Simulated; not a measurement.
# Molecular dynamics of C4H9AlO

The input (input.yaml):

```yaml
crystal:
  periodic: [false, false, false]
  atoms:
    - { symbol: C, position_ang: [0.758423, -3.083166, -0.023029] }
    - { symbol: Al, position_ang: [0.943896, -1.321619, -0.699668] }
    - { symbol: C, position_ang: [-0.082374, 0.079518, 0.088318] }
    - { symbol: C, position_ang: [-0.139127, 1.308365, -0.442296] }
    - { symbol: C, position_ang: [-1.019549, 2.448747, 0.107333] }
    - { symbol: O, position_ang: [-1.468924, 2.233468, 1.467389] }
    - { symbol: H, position_ang: [-0.104444, -3.595825, -0.469739] }
    - { symbol: H, position_ang: [1.669274, -3.656985, -0.280925] }
    - { symbol: H, position_ang: [0.656916, -3.16205, 1.049953] }
    - { symbol: H, position_ang: [1.827037, -0.979533, -1.88323] }
    - { symbol: H, position_ang: [-0.771041, -0.114018, 0.944995] }
    - { symbol: H, position_ang: [0.454094, 1.57069, -1.343428] }
    - { symbol: H, position_ang: [-1.939987, 2.486298, -0.458682] }
    - { symbol: H, position_ang: [-0.515139, 3.419136, -0.003311] }
    - { symbol: H, position_ang: [-0.631231, 1.846021, 1.905177] }
basis:
  gaussian: { orbitals: STO-3G }
hamiltonian:
  xc: pbe0
md:
  timestep: 0.5
  n_steps: 204
  ensemble: nve
  temperature: 300.0
  initial_velocities: maxwell_boltzmann
  seed: 211919
  masses: [{ species: H, mass: 2.014 }]
```

Launched with:

```bash
$ dft run input.yaml --threads 1 --pin off --max-ram 2048MiB --backend cpu --events-out ev --progress --plain --runs-dir out
```

It goes on from the last frame of an earlier run, with new velocities.

Output, in part (one step line in 4, the closing report, with atoms numbered from 0):

```
md step     0: t =     0.00 fs  T =   300.0 K  F+E_penalty+E_count = -12768.89294698 eV  E_kin = 0.504114 eV  conserved = -12768.38883299 eV  (23 SCF iters)
md step     4: t =     2.00 fs  T =   258.4 K  F+E_penalty+E_count = -12768.82277125 eV  E_kin = 0.434184 eV  conserved = -12768.38858700 eV  (27 SCF iters)
md step     8: t =     4.00 fs  T =   185.1 K  F+E_penalty+E_count = -12768.69921071 eV  E_kin = 0.310990 eV  conserved = -12768.38822086 eV  (22 SCF iters)
md step    12: t =     6.00 fs  T =   132.4 K  F+E_penalty+E_count = -12768.61038356 eV  E_kin = 0.222505 eV  conserved = -12768.38787809 eV  (22 SCF iters)
md step    16: t =     8.00 fs  T =   143.9 K  F+E_penalty+E_count = -12768.62995416 eV  E_kin = 0.241836 eV  conserved = -12768.38811819 eV  (21 SCF iters)
md step    20: t =    10.00 fs  T =   188.2 K  F+E_penalty+E_count = -12768.70484357 eV  E_kin = 0.316238 eV  conserved = -12768.38860527 eV  (22 SCF iters)
md step    24: t =    12.00 fs  T =   207.5 K  F+E_penalty+E_count = -12768.73705451 eV  E_kin = 0.348697 eV  conserved = -12768.38835726 eV  (28 SCF iters)
md step    28: t =    14.00 fs  T =   229.0 K  F+E_penalty+E_count = -12768.77296084 eV  E_kin = 0.384808 eV  conserved = -12768.38815298 eV  (28 SCF iters)
md step    32: t =    16.00 fs  T =   271.0 K  F+E_penalty+E_count = -12768.84420813 eV  E_kin = 0.455414 eV  conserved = -12768.38879372 eV  (27 SCF iters)
md step    36: t =    18.00 fs  T =   260.5 K  F+E_penalty+E_count = -12768.82657205 eV  E_kin = 0.437776 eV  conserved = -12768.38879617 eV  (27 SCF iters)
md step    40: t =    20.00 fs  T =   195.9 K  F+E_penalty+E_count = -12768.71733301 eV  E_kin = 0.329189 eV  conserved = -12768.38814417 eV  (27 SCF iters)
md step    44: t =    22.00 fs  T =   159.6 K  F+E_penalty+E_count = -12768.65608772 eV  E_kin = 0.268131 eV  conserved = -12768.38795636 eV  (21 SCF iters)
md step    48: t =    24.00 fs  T =   180.5 K  F+E_penalty+E_count = -12768.69163934 eV  E_kin = 0.303389 eV  conserved = -12768.38825047 eV  (22 SCF iters)
md step    52: t =    26.00 fs  T =   222.6 K  F+E_penalty+E_count = -12768.76251462 eV  E_kin = 0.374037 eV  conserved = -12768.38847734 eV  (27 SCF iters)
md step    56: t =    28.00 fs  T =   247.3 K  F+E_penalty+E_count = -12768.80422944 eV  E_kin = 0.415480 eV  conserved = -12768.38874921 eV  (27 SCF iters)
md step    60: t =    30.00 fs  T =   222.0 K  F+E_penalty+E_count = -12768.76158797 eV  E_kin = 0.373065 eV  conserved = -12768.38852343 eV  (21 SCF iters)
md step    64: t =    32.00 fs  T =   179.1 K  F+E_penalty+E_count = -12768.68885525 eV  E_kin = 0.300884 eV  conserved = -12768.38797144 eV  (22 SCF iters)
md step    68: t =    34.00 fs  T =   185.5 K  F+E_penalty+E_count = -12768.69983875 eV  E_kin = 0.311679 eV  conserved = -12768.38815981 eV  (22 SCF iters)
md step    72: t =    36.00 fs  T =   218.6 K  F+E_penalty+E_count = -12768.75603490 eV  E_kin = 0.367353 eV  conserved = -12768.38868227 eV  (27 SCF iters)
md step    76: t =    38.00 fs  T =   211.7 K  F+E_penalty+E_count = -12768.74425656 eV  E_kin = 0.355668 eV  conserved = -12768.38858819 eV  (28 SCF iters)
md step    80: t =    40.00 fs  T =   173.9 K  F+E_penalty+E_count = -12768.68032619 eV  E_kin = 0.292165 eV  conserved = -12768.38816114 eV  (24 SCF iters)
md step    84: t =    42.00 fs  T =   156.8 K  F+E_penalty+E_count = -12768.65178170 eV  E_kin = 0.263558 eV  conserved = -12768.38822381 eV  (22 SCF iters)
md step    88: t =    44.00 fs  T =   157.1 K  F+E_penalty+E_count = -12768.65239411 eV  E_kin = 0.263999 eV  conserved = -12768.38839471 eV  (22 SCF iters)
md step    92: t =    46.00 fs  T =   152.7 K  F+E_penalty+E_count = -12768.64501783 eV  E_kin = 0.256658 eV  conserved = -12768.38835933 eV  (22 SCF iters)
md step    96: t =    48.00 fs  T =   147.9 K  F+E_penalty+E_count = -12768.63675364 eV  E_kin = 0.248497 eV  conserved = -12768.38825633 eV  (22 SCF iters)
md step   100: t =    50.00 fs  T =   158.0 K  F+E_penalty+E_count = -12768.65373567 eV  E_kin = 0.265534 eV  conserved = -12768.38820149 eV  (22 SCF iters)
md step   104: t =    52.00 fs  T =   190.1 K  F+E_penalty+E_count = -12768.70782790 eV  E_kin = 0.319508 eV  conserved = -12768.38831989 eV  (23 SCF iters)
md step   108: t =    54.00 fs  T =   225.5 K  F+E_penalty+E_count = -12768.76760447 eV  E_kin = 0.378991 eV  conserved = -12768.38861350 eV  (28 SCF iters)
md step   112: t =    56.00 fs  T =   225.0 K  F+E_penalty+E_count = -12768.76673378 eV  E_kin = 0.378090 eV  conserved = -12768.38864363 eV  (27 SCF iters)
md step   116: t =    58.00 fs  T =   185.5 K  F+E_penalty+E_count = -12768.70001801 eV  E_kin = 0.311778 eV  conserved = -12768.38824005 eV  (28 SCF iters)
md step   120: t =    60.00 fs  T =   160.3 K  F+E_penalty+E_count = -12768.65729741 eV  E_kin = 0.269324 eV  conserved = -12768.38797354 eV  (28 SCF iters)
md step   124: t =    62.00 fs  T =   183.0 K  F+E_penalty+E_count = -12768.69572913 eV  E_kin = 0.307431 eV  conserved = -12768.38829800 eV  (27 SCF iters)
md step   128: t =    64.00 fs  T =   213.2 K  F+E_penalty+E_count = -12768.74689115 eV  E_kin = 0.358261 eV  conserved = -12768.38863020 eV  (21 SCF iters)
md step   132: t =    66.00 fs  T =   208.8 K  F+E_penalty+E_count = -12768.73933652 eV  E_kin = 0.350877 eV  conserved = -12768.38845914 eV  (20 SCF iters)
md step   136: t =    68.00 fs  T =   190.3 K  F+E_penalty+E_count = -12768.70798178 eV  E_kin = 0.319791 eV  conserved = -12768.38819127 eV  (20 SCF iters)
md step   140: t =    70.00 fs  T =   192.4 K  F+E_penalty+E_count = -12768.71155041 eV  E_kin = 0.323293 eV  conserved = -12768.38825716 eV  (22 SCF iters)
md step   144: t =    72.00 fs  T =   207.3 K  F+E_penalty+E_count = -12768.73680147 eV  E_kin = 0.348341 eV  conserved = -12768.38846088 eV  (28 SCF iters)
md step   148: t =    74.00 fs  T =   207.3 K  F+E_penalty+E_count = -12768.73676962 eV  E_kin = 0.348297 eV  conserved = -12768.38847256 eV  (27 SCF iters)
md step   152: t =    76.00 fs  T =   187.5 K  F+E_penalty+E_count = -12768.70341121 eV  E_kin = 0.315076 eV  conserved = -12768.38833481 eV  (29 SCF iters)
md step   156: t =    78.00 fs  T =   169.0 K  F+E_penalty+E_count = -12768.67200516 eV  E_kin = 0.283925 eV  conserved = -12768.38808045 eV  (21 SCF iters)
md step   160: t =    80.00 fs  T =   183.1 K  F+E_penalty+E_count = -12768.69584869 eV  E_kin = 0.307673 eV  conserved = -12768.38817575 eV  (21 SCF iters)
md step   164: t =    82.00 fs  T =   217.2 K  F+E_penalty+E_count = -12768.75357820 eV  E_kin = 0.365058 eV  conserved = -12768.38852049 eV  (29 SCF iters)
md step   168: t =    84.00 fs  T =   227.4 K  F+E_penalty+E_count = -12768.77066433 eV  E_kin = 0.382122 eV  conserved = -12768.38854191 eV  (29 SCF iters)
md step   172: t =    86.00 fs  T =   212.1 K  F+E_penalty+E_count = -12768.74462500 eV  E_kin = 0.356431 eV  conserved = -12768.38819380 eV  (27 SCF iters)
md step   176: t =    88.00 fs  T =   212.3 K  F+E_penalty+E_count = -12768.74496909 eV  E_kin = 0.356716 eV  conserved = -12768.38825320 eV  (27 SCF iters)
md step   180: t =    90.00 fs  T =   222.3 K  F+E_penalty+E_count = -12768.76217470 eV  E_kin = 0.373631 eV  conserved = -12768.38854353 eV  (27 SCF iters)
md step   184: t =    92.00 fs  T =   208.0 K  F+E_penalty+E_count = -12768.73790002 eV  E_kin = 0.349456 eV  conserved = -12768.38844377 eV  (27 SCF iters)
md step   188: t =    94.00 fs  T =   181.6 K  F+E_penalty+E_count = -12768.69323206 eV  E_kin = 0.305112 eV  conserved = -12768.38812005 eV  (20 SCF iters)
md step   192: t =    96.00 fs  T =   185.2 K  F+E_penalty+E_count = -12768.69933592 eV  E_kin = 0.311244 eV  conserved = -12768.38809157 eV  (21 SCF iters)
md step   196: t =    98.00 fs  T =   222.1 K  F+E_penalty+E_count = -12768.76164829 eV  E_kin = 0.373212 eV  conserved = -12768.38843618 eV  (26 SCF iters)
md step   200: t =   100.00 fs  T =   247.3 K  F+E_penalty+E_count = -12768.80420094 eV  E_kin = 0.415533 eV  conserved = -12768.38866844 eV  (26 SCF iters)
md step   204: t =   102.00 fs  T =   226.8 K  F+E_penalty+E_count = -12768.76968409 eV  E_kin = 0.381052 eV  conserved = -12768.38863258 eV  (25 SCF iters)
Total energy: -12768.76970591 eV, -469.2436317091 hartree
Atom 0 at     1.001779    -3.044517     0.173876 Å, force     0.540636     0.427675    -0.403335 eV/Å
Atom 1 at     0.769079    -1.372601    -0.820111 Å, force    -0.557726    -0.114411     1.117674 eV/Å
Atom 2 at    -0.244676     0.094243    -0.073991 Å, force     1.102144    -1.218104    -0.223471 eV/Å
Atom 3 at    -0.082856     1.370605    -0.416619 Å, force     0.198775    -0.306852    -0.587331 eV/Å
Atom 4 at    -0.815741     2.531349     0.228841 Å, force    -1.017506     0.567815     0.119200 eV/Å
Atom 5 at    -1.568367     2.139293     1.430187 Å, force     1.161434    -0.035028    -0.610758 eV/Å
Atom 6 at     0.481351    -3.887253    -0.310960 Å, force     0.333892     0.185507    -0.066250 eV/Å
Atom 7 at     2.083635    -3.321349     0.287128 Å, force    -1.030262     0.171183    -0.233403 eV/Å
Atom 8 at     0.584090    -2.999012     1.183118 Å, force     0.025110     0.176683     0.107235 eV/Å
Atom 9 at     1.317942    -1.092291    -2.159379 Å, force     0.371251    -0.139465    -0.525799 eV/Å
Atom 10 at    -0.904396    -0.119237     0.766507 Å, force    -0.535648     0.124386     0.155796 eV/Å
Atom 11 at     0.629210     1.676361    -1.204345 Å, force    -0.234139    -0.111741     0.054063 eV/Å
Atom 12 at    -1.553807     2.972921    -0.481079 Å, force     0.209823    -0.078289     0.075937 eV/Å
Atom 13 at    -0.060815     3.318514     0.427376 Å, force     0.014007     0.312074     0.247131 eV/Å
Atom 14 at    -0.834178     1.514089     1.777442 Å, force    -0.581792     0.038566     0.773308 eV/Å
Dipole moment:     0.324577    -0.196853    -0.108454 e Å
```

All steps were run. The conserved energy stayed within 0.065 meV per atom of its start (net change 0.013 meV per atom), so the integration is sound. A run of 0.1 ps of so small a system gives no equilibrium averages. Limits of this set-up: minimal basis.

The same pairs are bonded in the first frame and the last. Pairs count as bonded within 1.25 times the sum of covalent radii (0.12 Å more for H–H).

Last frame:

```xyz
15
Properties=species:S:1:pos:R:3
C 1.002 -3.045 0.174
Al 0.769 -1.373 -0.820
C -0.245 0.094 -0.074
C -0.083 1.371 -0.417
C -0.816 2.531 0.229
O -1.568 2.139 1.430
H 0.481 -3.887 -0.311
H 2.084 -3.321 0.287
H 0.584 -2.999 1.183
H 1.318 -1.092 -2.159
H -0.904 -0.119 0.766
H 0.629 1.676 -1.204
H -1.554 2.973 -0.481
H -0.061 3.318 0.427
H -0.834 1.514 1.777
```

Run time: 9 min on 1 thread of Arm Neoverse V2 (shared host), peak memory 0.11 GiB.
